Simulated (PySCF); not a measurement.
## Highest orbital energy against ionisation energy along the 6p block

Calculated with PySCF 2.14, no spin-orbit coupling. Each cell gives −ε(HOMO) / ΔSCF in eV; NIST values include spin-orbit coupling, (s) semi-empirical, (t) theoretical.

| species | UHF | LDA | PBE | PBE0 | r2SCAN | NIST (lowest levels) |
| --- | --- | --- | --- | --- | --- | --- |
| Tl⁺ (aug-cc-pVQZ-PP with one added diffuse shell each of s, p, d, f, g type with ECP60MDF, ECP) | 18.720 / 18.363 | 16.668 / 20.973 | 16.268 / 20.506 | 17.129 / 20.189 | 16.479 / 20.321 | 20.428 |
| Pb⁺ (aug-cc-pVQZ-PP with one added diffuse shell each of s, p, d, f, g type with ECP60MDF, ECP) | 13.479 / 13.210 | 10.323 / 13.917 | 10.218 / 13.709 | 11.184 / 13.737 | 10.525 / 13.810 | 15.032 |
| Bi⁺ (aug-cc-pVQZ-PP with one added diffuse shell each of s, p, d, f, g type with ECP60MDF, ECP) | 15.672 / 15.308 | 12.109 / 15.979 | 12.003 / 15.762 | 13.085 / 15.822 | 12.371 / 15.912 | 16.703 |
| Po⁺ (aug-cc-pVQZ-PP with one added diffuse shell each of s, p, d, f, g type with ECP60MDF, ECP) | 17.906 / 17.467 | 13.900 / 18.038 | 13.803 / 17.830 | 15.009 / 17.933 | 14.256 / 18.068 | 19.3 ± 1.7 (s) |
| At⁺ (aug-cc-pVQZ-PP with one added diffuse shell each of s, p, d, f, g type with ECP60MDF, ECP) | 17.298 / 16.641 | 13.953 / 18.063 | 13.750 / 17.720 | 14.881 / 17.721 | 14.007 / 17.673 | 17.88 ± 0.02 (s) |
| Rn⁺ (aug-cc-pVQZ-PP with one added diffuse shell each of s, p, d, f, g type with ECP60MDF, ECP) | 19.570 / 18.833 | 15.799 / 20.162 | 15.600 / 19.818 | 16.848 / 19.857 | 15.914 / 19.814 | 18.99 ± 0.06 (t) |

Task: How far is −ε(HOMO) from ΔSCF on average for each method, and why?

Result: UHF 0.47 eV; LDA -4.06 eV; PBE -3.95 eV; PBE0 -2.85 eV; r2SCAN -3.67 eV. Hartree-Fock orbital energies lack relaxation and so exceed the ΔSCF value; semilocal functionals have convex E(N) from self-interaction, so their HOMO lies far too high; exact exchange moves hybrids part of the way back.
